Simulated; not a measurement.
Values are calculated unless marked as measured or tabulated.
Problem. Bh XIV, configuration [Rn] 5f8. Level of theory: non-relativistic Kohn-Sham, LDA (Slater exchange, Perdew-Wang correlation), spin-unpolarised, spherical densities, point nucleus; relativity is left out, which matters for an element this heavy (a radial shooting solver on a logarithmic mesh with Libxc functionals). Some entries of the table are withheld. Estimate them.

orbital,occ.,eigenvalue (eV),r(max) (bohr),<r^2> (bohr^2)
1s,2,-137663.5,0.009383,0.0002664
2s,2,-24843.65,0.05056,0.004044
2p,6,-24169.54,0.03904,0.002956
3s,2,-6779.839,(1),0.02381
3p,6,-6437.995,0.1264,(2)
3d,10,-5797.033,0.09786,0.01607
4s,2,-2043.774,(3),0.1014
4p,6,-1877.382,0.2850,0.1002
4d,10,-1564.421,0.2708,0.09577
4f,14,-1124.705,0.2228,0.08266
5s,2,-662.6246,0.5686,0.3841
5p,6,-590.7019,0.5780,0.4043
5d,10,-460.1747,0.5982,0.4536
5f,8,(4),0.6392,0.5819
6s,2,-266.9432,1.098,1.412
6p,6,(5),1.148,1.560
6d,0,-192.1635,1.270,1.943
7s,0,-143.3591,1.965,4.152

Solution. 
(1) 3s r(max) (bohr): 0.1354
(2) 3p <r^2> (bohr^2): 0.02155
(3) 4s r(max) (bohr): 0.2895
(4) 5f eigenvalue (eV): -293.6896
(5) 6p eigenvalue (eV): -239.5060

The calculation behind this took 0.2 s of wall time on one thread (processor not recorded).
